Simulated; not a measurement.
`CC(C)(C)[O][Ga]([Cl])[Cl]` + `O[Si]Cl` → `CC(C)(C)O[Si]Cl` + `[OH][Ga]([Cl])[Cl]`  (substitution at a C–O bond)

Program: an electronic-structure code. Geometries: PBE0-D4/def2-TZVP. ΔE: electronic, gas phase. CCSD(T)/CBS adds triple-zeta CCSD(T) − MP2 to the extrapolated MP2 energy (def2 sets, frozen cores). This one scheme is used for every species. For Ga outer-core shells are correlated without core-valence functions, which leaves a few kJ/mol of doubt a bond. Scalar relativity is left out up to krypton. Each species was taken in one conformer, which may not be the lowest.

```
                    species  MP2/CBS(def2) energy (Eh)
`CC(C)(C)[O][Ga]([Cl])[Cl]`                -3076.32328
                  `O[Si]Cl`                 -824.64830
          `CC(C)(C)O[Si]Cl`                 -981.61626
       `[OH][Ga]([Cl])[Cl]`                -2919.35524
```

Question: Work out ΔE.

Answer: ΔE = (-981.61626) + (-2919.35524) − (-3076.32328) − (-824.64830) = 0.00008 Eh = +0.2 kJ/mol. CCSD(T)/CBS gives +1.3 kJ/mol.

Largest T1 diagnostic among the species: 0.014.

Leaving LDA and LC-ωPBE aside and taking each functional with its dispersion term where it has one, the values, not all of them listed here, spread over 4.6 kJ/mol, from BLYP-D4 to B97M-V. In def2-TZVPP, CCSD(T) changes the Hartree–Fock value by +4.7 kJ/mol (the triples alone add +0.2 kJ/mol) and MP2 changes it by +3.6 kJ/mol.

Wall times of runs on species here (4 to 17 atoms): BLYP-D4/def2-TZVPP single point (4 runs), 0.85 to 6.5 s each on 2 to 4 threads, plus one NVIDIA H100 GPU for 2 of the runs; PBE0-D4/def2-TZVP vibrational analysis (3 runs), 26 s to 2.8 min each on 2 threads, plus one NVIDIA H100 GPU for one of the runs. The processor was AMD EPYC 7R13 (where recorded). Some hosts and some GPUs were shared, and the program was a development build.
